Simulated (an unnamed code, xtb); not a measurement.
One start relaxed at several levels (xtb for GFN2-xTB, else the unnamed code in def2-TZVP; the unnamed code runs restricted): C2H7ClSi (intended: SMILES C[C@@H]([SiH3])Cl), bond C1-H5 stretched by 1.4 A.

```xyz
11

C      0.7469    -0.8563     0.7966
C     -0.6033    -0.4052     0.2509
Si    -0.3868     0.9579    -1.0160
Cl    -1.4439    -1.7790    -0.5104
H      1.9213     1.0664     1.9053
H      1.3873    -1.2517    -0.0211
H      0.5981    -1.6565     1.5521
H     -1.2283    -0.0201     1.0838
H      0.2863     2.1055    -0.3901
H      0.4275     0.4629    -2.1361
H     -1.7050     1.3763    -1.5150
```
Charge 0, spin multiplicity 1.

Bonds are judged by distance (1.2 times the sum of covalent radii, 1.32 for bridging hydrogen, 1.5 where pieces are held stiffly; atoms across a flat four-ring of two O, N, S or halogen bridges, and doubly bridged s-block atoms, are not joined).

| level | first stationary point | lowering from it (kcal/mol) | final structure | point group | C–C bonds (Å) | C–Cl bonds (Å) | C–Si bonds (Å) | lowest mode (cm⁻¹) | rough cost (core-s, shared machine) |
|---|---|---|---|---|---|---|---|---|---|
| GFN2-xTB | minimum | 0.0 | same bonds | C1 | 1.515 | 1.801 | 1.915 | 127 | - |
| PBE | minimum | 0.0 | same bonds | C1 | 1.522 | 1.824 | 1.903 | 148 | 400 |
| PBE0 | minimum | 0.0 | same bonds | C1 | ___ | ___ | ___ | ___ | 600 |

Task: Estimate the withheld PBE0 entries.

Result: 
- PBE0, C–C bonds (Å): 1.514
- PBE0, C–Cl bonds (Å): 1.803
- PBE0, C–Si bonds (Å): 1.891
- PBE0, lowest mode (cm⁻¹): 152
